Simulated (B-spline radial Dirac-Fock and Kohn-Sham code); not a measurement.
Hs: scattering cross sections and density moments

System: the Hs atom, [Rn] 5f14 6d5 7s2 7p1 (an excited configuration).

Input of the calculation (task.json; shells as n, l, electrons):

```json
{"items": [{
  "Z": 108,
  "q": 0,
  "cfg": [[1, 0, 2], [2, 0, 2], [2, 1, 6], [3, 0, 2], [3, 1, 6], [3, 2, 10], [4, 0, 2], [4, 1, 6], [4, 2, 10], [4, 3, 14], [5, 0, 2], [5, 1, 6], [5, 2, 10], [5, 3, 14], [6, 0, 2], [6, 1, 6], [6, 2, 5], [7, 0, 2], [7, 1, 1]],
  "A": 269,
  "rrms": 5.9666,
  "do": ["scatter"],
  "s": [0.0, 0.05, 0.1, 0.15, 0.2, 0.25, 0.3, 0.35, 0.4, 0.45, 0.5, 0.6, 0.7, 0.8, 0.9, 1.0, 1.1, 1.2, 1.4, 1.6, 1.8, 2.0, 2.5, 3.0, 3.5, 4.0, 5.0, 6.0],
  "pz": [0, 0.1, 0.14, 0.21, 0.3, 0.43, 0.61, 0.88, 1.3, 1.8, 2.6, 3.7, 5.4, 7.7, 11.0, 16.0, 23.0, 33.0, 47.0, 67.0, 97.0],
  "hv_scatter": [2000, 8047.8, 10000, 20000, 50000, 100000, 500000, 1000000]
}]}
```

Command: `python xray_run.py task.json out`

The computed values come from an atomic code on a B-spline grid: Dirac-Fock densities.

```
Sum of ⟨r⟩                          : 62.55 bohr
Sum of ⟨r²⟩                         : 97.15 bohr²
Sum of ⟨1/r⟩                        : 1078.7 per bohr
Langevin diamagnetic susceptibility : -76.9 × 10⁻⁶ cm³/mol
Lamb shielding (α²/3)Σ⟨1/r⟩         : 19150 ppm
```

Coherent scattering is the Thomson cross section weighted by f₀², without anomalous dispersion; incoherent scattering is Klein-Nishina weighted by S. The Lamb formula is the non-relativistic shielding expression. Electron correlation is left out.

```
hν (keV)  coherent (b)  incoherent (b)  incoherent per electron (b)
       2          6860           4.093                       0.0379
  8.0478          3705           15.95                        0.148
      10          3111           18.76                        0.174
      20          1564           29.04                        0.269
      50         459.1           40.38                        0.374
     100         154.4           43.08                        0.399
     500         9.139           30.13                        0.279
    1000         2.484           22.46                        0.208
```

Incoherent scattering overtakes coherent scattering between 100 and 500 keV.
